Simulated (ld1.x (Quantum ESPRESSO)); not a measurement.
**LDA (PZ) PAW dataset for molybdenum, scalar-relativistic all-electron reference.**

```
Element                 : molybdenum
Generator               : ld1.x (Quantum ESPRESSO) 7.5
Type                    : PAW
Functional              : LDA (PZ)
Relativity              : scalar-relativistic
Frozen core             : [Ar] 3d10
Valence charge          : 14
Reference configuration : 4s2 4p6 4d5 5s1 5p0
Partial waves           : 4s (bound): rcut 1.90, rcutus 2.25 bohr; 5s (bound): rcut 1.90, rcutus 2.25 bohr; 4p (bound): rcut 1.65, rcutus 1.85 bohr; 5p (bound, empty): rcut 1.65, rcutus 1.85 bohr; 4d (bound): rcut 1.10, rcutus 1.40 bohr; 4d channel at 4.35 Ry: rcut 1.10, rcutus 1.40 bohr
Local potential         : all-electron potential smoothed inside 2.25 bohr (lloc = -1)
Core correction         : Bessel-smoothed model core inside 1.35 bohr
Augmentation charge     : BESSEL, radius 1.10 bohr
```

(1) Is the overlap operator S = 1 + Σ q|β⟩⟨β| positive definite (Bessel basis up to 400 Ry)?

(2) Tests: 4s2 4p6 4d5 5s0 5p0; 4s2 4p6 4d4 5s0 5p0; 4s2 4p6 4d3 5s0 5p0; 4s1 4p6 4d5 5s1 5p0; 4s2 4p6 4d4 5s1 5p1; 4s2 4p6 4d5 5s0.5 5p0; 4s2 4p6 4d6 5s0 5p0. Which has the largest error in its energy relative to the reference configuration, and how large is it?

Answers

(1) No: its lowest eigenvalue is -0.439, in the s channel, so the generalised eigenproblem breaks down once the basis is large enough.

(2) 4s1 4p6 4d5 5s1 5p0, with +50 meV (all-electron minus pseudo) on +70.31 eV.

The ghost test of this file was not conclusive. Its overlap operator is not positive definite in a basis up to 400 Ry (lowest eigenvalue s -0.44), so the file is unfit for use: the generalised eigenproblem breaks down once the basis is large enough, and its test numbers describe a broken file.

Time and hardware: the calculation behind this needed 3.3 s of wall time on one thread (processor not recorded).
